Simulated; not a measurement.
The numbers below are computed, except where a source is named.
All-electron atom: Rf1.75+ in [Rn] 5f14 6d(up 1, down 1) 7s(up 0.25, down 0) (fractional occupations, a model configuration). Level of theory: scalar-relativistic Kohn-Sham, PBE, spin-polarised, spherical densities, finite nucleus; Fermi nuclear charge, rms radius 5.95 fm (estimated from 0.836 A^(1/3) + 0.57 fm) (a radial shooting solver on a logarithmic mesh with Libxc functionals).

Normalised radial functions P(r) = r R(r), r in bohr:

```
   r/bohr * 6p down, o 5f up, + 7s down (the largest magnitude, 1.13, reaches the edge; | marks zero, & curves that meet)
0.0005684                             &+
0.0006617                             &+
0.0007765                             &+
 0.000904                             &+
 0.001061                             &+
 0.001245                             &+
 0.001449                             &+
 0.001701                             &+
  0.00198                             &+
 0.002323                             &+
 0.002705                             &+
 0.003174                             o&
 0.003725                             o&
 0.004337                             o&
 0.005089                             o&
 0.005924                             o&
 0.006952                             o+*
 0.008159                             o+*
 0.009498                             o+*
  0.01115                             &  *
  0.01298                             &  *
  0.01523                            +o   *
  0.01787                            +o   *
   0.0208                           + o   *
  0.02441                           + o    *
  0.02842                           + o   *
  0.03335                           + o   *
  0.03883                            +|o *
  0.04556                            +|&
  0.05347                            *+ o
  0.06224                          *  |+ o
  0.07304                        *    | + o
  0.08504                       *     |  +  o
  0.09979                       *     | +     o
   0.1171                         *   |+        o
   0.1363                            *+           o
     0.16                           + |  *          o
   0.1862                         +   |      *       o
   0.2186                         +   |        *    o
   0.2544                           + |      *   o
   0.2986                             |+ *  o
   0.3504                         *  o|   +
   0.4079                    &        |    +
   0.4787             o   *           |    +
   0.5573       o          *          | +
    0.654   o                     *+  |
   0.7674  o                    +     |    *
   0.8934    o                +       |             *
    1.048       o              +      |                    *
    1.221           o             +   |                      *
    1.432               o             | +                    *
    1.681                   o         |       +          *
    1.957                       o     |            + *
    2.296                         o   |         *     +
    2.673                           o |     *         +
    3.137                            o|  *           +
    3.652                            o|*          +
    4.286                             o*       +
    5.029                             &    +
    5.855                             &  +
    6.871                             &+
    7.999                             &
    9.387                             &
```

6p down: eigenvalue -46.523 eV, 4 radial nodes at r = 0.0504, 0.143, 0.322, 0.708 bohr, <r> = 1.45 bohr, 90 % of the charge inside 2.10 bohr. 5f up: eigenvalue -30.668 eV, 1 radial node at r = 0.344 bohr, <r> = 0.940 bohr, 90 % of the charge inside 1.48 bohr. 7s down (empty): eigenvalue -16.854 eV, 6 radial nodes at r = 0.0121, 0.0514, 0.133, 0.288, 0.596, 1.36 bohr, <r> = 2.95 bohr, 90 % of the charge inside 4.24 bohr.

Run time: the calculation behind this took 0.54 s of wall time on one thread (processor not recorded).
